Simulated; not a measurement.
Reaction (formal exchange of groups at a Te–B bond): `OB[TeH]` + `C=[CH][GeH3]` → `C=[C]([GeH3])[TeH]` + `BO`

Gas-phase electronic energies from the program, PBE0-D4/def2-TZVP geometries. CCSD(T)/CBS is the MP2 limit (def2-TZVPP, def2-QZVPP) plus CCSD(T) − MP2 in def2-TZVPP, frozen cores. This one scheme is used for every species. DFT in def2-TZVPP. def2 core potentials past Kr. For Ge, Te outer-core shells are correlated without core-valence functions, which leaves a few kJ/mol of doubt a bond. Scalar relativity is left out up to krypton. One conformer a species, not always the lowest.

| level | ΔE (kcal/mol) | difference from CCSD(T)/CBS |
| --- | --- | --- |
| r2SCAN-D4 | 19.5 | 2.3 |
| PBE0-D4 | 19.2 | 2.0 |
| ωB97X-V | 18.3 | 1.1 |
| ωB97M-V | 18.3 | 1.1 |
| B2PLYP | 18.2 | 1.0 |
| PBE | 19.8 | 2.6 |
| r2SCAN | 19.8 | 2.6 |
| PBE0 | 20.3 | 3.1 |
| MP2/def2-TZVPP | 16.3 | -0.9 |
| SCS-MP2/def2-TZVPP | 16.2 | -1.0 |
| CCSD/def2-TZVPP | 18.1 | 0.9 |
| CCSD(T)/def2-TZVPP | 17.5 | 0.3 |
| SCS-MP2/def2-QZVPP | 16.0 | -1.2 |
| HF/CBS(def2) | 20.0 | 2.8 |
| MP2/CBS(def2) | 16.1 | -1.1 |
| CCSD/CBS(def2) | 17.8 | 0.6 |
| CCSD(T)/CBS | 17.2 | 0 |

Largest T1 diagnostic among the species: 0.014.

The D4 term adds −2.0 kcal/mol with B3LYP and −1.1 kcal/mol with PBE0; it sums over pairs of atoms, weighted by their polarisabilities, and B3LYP, whose exchange is more repulsive, gets the larger term. In def2-TZVPP, CCSD(T) changes the Hartree–Fock value by −2.9 kcal/mol (the triples alone add −0.6 kcal/mol) and MP2 changes it by −4.0 kcal/mol.

B3LYP here is the variant with VWN-RPA as its local correlation; programs differ in this.

CCSD(T)/CBS has its own doubt, a few kJ/mol and more with outer-core shells, so smaller differences from it don't rank the levels.

Wall-clock times of runs on species here (5 to 10 atoms): PBE0-D4/def2-TZVPP single point (4 runs), 0.65 to 6.5 s each on 2 to 4 threads; B97M-V/def2-TZVPP single point (3 runs), 2.5 to 16 s each on 2 threads; CCSD(T)/def2-QZVPP single point, 37 s on 2 threads; PBE0-D4/def2-TZVP vibrational analysis (3 runs), 13 s to 2 min each on 2 threads. They ran on Arm Neoverse V1 or Intel Xeon at 2.5 GHz (where recorded). Some hosts were shared, and the program was a development build.
